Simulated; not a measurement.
Harmonic frequencies (cm⁻¹) at PBE0-D4/def2-TZVP from the program: 75, 102, 126, 158, 328, 362, 419, 502, 524, 558, 640, 702, 748, 802, 880, 931, 939, 1089, 1334, 1610, 1701, 2203, 2215, 2219, 2235, 3590, 3754.

Each molecule was computed in one conformer, which needn't be the lowest.

Which molecule is it?
A. `[CH3][GeH]([NH2])[OH]`
B. `NC1=N[SiH]1[SiH3]`
C. `N#C[SiH2]N[SiH3]`
D. `O=CC[SiH3]`

B.

Wall times of runs on species here: PBE0-D4/def2-TZVP vibrational analysis (4 runs), 95 s to 3.1 min each. They ran on 2 to 4 threads of Arm Neoverse V1 or Intel Xeon Platinum 8581C (where recorded). Some shared hosts; development build.
